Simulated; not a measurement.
Reactions of `C[SiH2][SiH]1[CH2][AlH]1`.

Computed with an electronic-structure code on PBE0-D4/def2-TZVP structures; ΔE is electronic, products minus reactants. CCSD(T)/CBS adds triple-zeta CCSD(T) − MP2 to the extrapolated MP2 energy (def2 sets, frozen cores). This one scheme is used for every species. Elements past krypton have def2 core potentials. For Sn, Ti outer-core shells are correlated without core-valence functions, which leaves a few kJ/mol of doubt a bond. Scalar relativity is left out up to krypton. Each species was taken in one conformer, which may not be the lowest.

Q: Order these by ΔE at CCSD(T)/CBS, lowest first. (An estimate is asked.)
A. `C[SiH2][SiH]1[CH2][AlH]1` + `[SiH3][SiH3]` → `[SiH3][SiH2][SiH]1[CH2][AlH]1` + `C[SiH3]`
B. `C[SiH2][SiH]1[CH2][AlH]1` + `S[SiH](Cl)Cl` → `C[SiH2]S[SiH](Cl)Cl` + `[CH2]1[AlH][SiH2]1`
C. `C[SiH2][SiH]1[CH2][AlH]1` + `[OH][Ti]([OH])([F])[F]` → `C[O][Ti]([OH])([F])[F]` + `[SiH3][SiH]1[CH2][AlH]1`
D. `C[SiH2][SiH]1[CH2][AlH]1` + `[SH][SnH3]` → `C[S][SnH3]` + `[SiH3][SiH]1[CH2][AlH]1`
E. `C[SiH2][SiH]1[CH2][AlH]1` + `NB(O)F` → `C[SiH2]OB(N)F` + `[CH2]1[AlH][SiH2]1`
F. `C[SiH2][SiH]1[CH2][AlH]1` + `C[S][AlH2]` → `C[SiH2]C[S][AlH2]` + `[CH2]1[AlH][SiH2]1`
G. `C[SiH2][SiH]1[CH2][AlH]1` + `CCO` → `CCO[SiH2]C` + `[CH2]1[AlH][SiH2]1`

A: E (-0.95 eV), G (-0.83 eV), B (-0.61 eV), A (-0.09 eV), F (+0.46 eV), D (+0.57 eV), C (+0.80 eV).

Largest T1 diagnostic: 0.023, for `[OH][Ti]([OH])([F])[F]`.

Wall-clock times of runs on species here (6 to 15 atoms): PBE0-D4/def2-TZVP relaxation (18 runs), 2.9 to 95 s each on 2 to 4 threads, plus one NVIDIA H100 GPU for 5 of the runs; PBE0-D4/def2-TZVP vibrational analysis (11 runs), 18 s to 3.8 min each on 2 to 4 threads, plus one NVIDIA H100 GPU for one of the runs. They ran on various AMD EPYC and Arm Neoverse processors (where recorded). Some hosts and some GPUs were shared with other jobs. The program was a development build.
